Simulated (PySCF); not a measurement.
These 5 structures share the formula C6H9P. Level of theory: PySCF, PBE0-D3(BJ)/def2-SVP geometry optimisation, gas phase. Energies are electronic, without zero-point or thermal terms, for one conformer each. No frequencies were run at this level. Point groups hold within 0.08 Å.

Task: Rank from lowest to highest electronic energy at this level (kcal/mol).
A. `[CH2:1]=[CH:2][C@@H:3]1[PH:4][C@H:5]1[CH:6]=[CH2:7]` with C1–C2–C3–P4 -134°, P4–C5–C6–C7 -131°
B. `Cc1cc[pH]c1C`
C. `[CH:1]#[C:2][P:3]([CH3:4])[C:5](=[CH2:6])[CH3:7]` with C2–P3–C5–C6 -12°
D. `[CH2:1]=[CH:2][P:3]([CH3:4])[C:5]#[C:6][CH3:7]` with C1–C2–P3–C4 24°
E. `Cc1ccp(C)c1`

Result: E (0.0), B (1.4), A (31.7), D (43.6), C (48.1).

Neighbours under 2.5 kcal/mol apart (Cc1ccp(C)c1 and Cc1cc[pH]c1C) can change places with a better method, another conformer or zero-point energy.

```
              SMILES      E (Eh)  E rel (kcal/mol)  dipole (D)  point group      A, B, C (MHz)
         Cc1ccp(C)c1  -574.70990               0.0        1.13           C1   4668, 1582, 1341
        Cc1cc[pH]c1C  -574.70765               1.4        1.22           C1   3086, 2254, 1338
C=C[C@@H]1P[C@H]1C=C  -574.65941              31.7        0.85            –   3287, 1350, 1038
         C=CP(C)C#CC  -574.64047              43.6        1.49           C1  3956, 1087, 959.3
       C#CP(C)C(=C)C  -574.63332              48.1        1.23           C1   3143, 1726, 1256
```

Task: How do the relative energies change in single points at PBE0/pcSseg-1 (no added dispersion term) on the same geometries?

Result: 
```
              SMILES  PBE0-D3(BJ)/def2-SVP (kcal/mol)  PBE0/pcSseg-1 (kcal/mol)  shift
         Cc1ccp(C)c1                              0.0                       0.0    0.0
        Cc1cc[pH]c1C                              1.4                       2.3   +0.9
C=C[C@@H]1P[C@H]1C=C                             31.7                      31.3   -0.4
         C=CP(C)C#CC                             43.6                      40.3   -3.3
       C#CP(C)C(=C)C                             48.1                      44.8   -3.3
```

Each column counts from its own lowest isomer. The order is unchanged; the largest shift is 3.3 kcal/mol.

Wall-clock times with 16 atoms in the input: PBE0/pcSseg-1 NMR shielding (5 runs), 18 to 48 s each; PBE0-D3(BJ)/def2-SVP geometry optimisation (5 runs), 56 s to 2.3 min each. They ran on one thread of various Arm Neoverse and Intel Xeon processors (where recorded). This isn't a like-for-like benchmark. Some hosts were shared, so the times are rough.
